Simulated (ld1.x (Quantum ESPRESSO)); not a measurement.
# Configuration tests for mendelevium (Md) (TM semilocal)

| Property | Result |
| --- | --- |
| Element | Md (Z = 101) |
| Generator | ld1.x (Quantum ESPRESSO) 7.5 |
| Type | norm-conserving Troullier–Martins (semilocal form) |
| Functional | LDA (PZ) |
| Relativity | scalar-relativistic |
| Frozen core | [Rn] |
| Valence charge | 15 |
| Reference configuration | 5f13 6d0 7s1.75 7p0.25 |
| Partial waves | 7s (bound): rc 2.65 bohr; 6d (bound, empty): rc 4.20 bohr; 5f (bound): rc 1.40 bohr; 7p (bound): rc 4.20 bohr |
| Local potential | the p channel |
| Core correction | Bessel-smoothed model core, default radius (core density twice the valence density) |

Energies are relative to the spin-unpolarised reference configuration 5f13 6d0 7s1.75 7p0.25; without spin polarisation the order of configurations can differ from experiment. Spin-polarised rows fill each open shell by Hund’s rule, majority spin first.

```
            valence configuration  charge  ΔE all-electron (eV)  error AE − PS (meV)
                 5f13 6d0 7s2 7p0       0                -0.867                 +0.1
                 5f13 6d0 7s1 7p0      +1                 6.222                 -9.6
               5f13 6d0 7s1.5 7p0    +0.5                 1.964                 -1.6
                 5f12 6d1 7s1 7p0      +1                14.097                 -467
                 5f12 6d1 7s2 7p0       0                 6.114                 -437
                 5f13 6d0 7s1 7p1       0                 2.750                 -8.4
5f13 6d0 7s2 7p0 (spin-polarised)       0                -0.997                 +7.2
```

What are ΔE and the potential's error for 5f13 6d0 7s0 7p0?

ΔE = 19.274 eV all-electron; the error (AE − PS) is -85 meV.

What are ΔE and the potential's error for 5f13 6d0 7s1.75 7p0.25 (spin-polarised)?

ΔE = -0.158 eV all-electron; the error (AE − PS) is +5.9 meV.

The calculation behind this took 3.6 s of wall time on one thread (processor not recorded).
